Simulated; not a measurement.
CH, doublet (typed; the unrestricted solution is spin-contaminated), geometry from GFN2-xTB.

Input for the program:
Input:
```yaml
crystal:
  periodic: [false, false, false]
  atoms:
    - {symbol: C, position_ang: [-0.00000000, -0.00000000, -0.15909141]}
    - {symbol: H, position_ang: [0.00000000, 0.00000000, 0.95454846]}
basis:
  gaussian:
    orbitals: 6-311G__.json
magnetization: {spin_polarized: true, initial_magnetization: 1}
correlation: {method: mp2, electrons: outside_noble_gas}
accuracy: high
```
The basis file holds 6-311G** in the JSON format of the Basis Set Exchange.

Q: What does this run give for the number of basis functions, SCF-reference <S^2>, total energy, MP2 correlation energy?

A: 
```
Quantity                        Result
-------------------------  -----------
number of basis functions           24
SCF-reference <S^2>              1.085
total energy               -38.3585 Eh
MP2 correlation energy      -0.0782 Eh
```
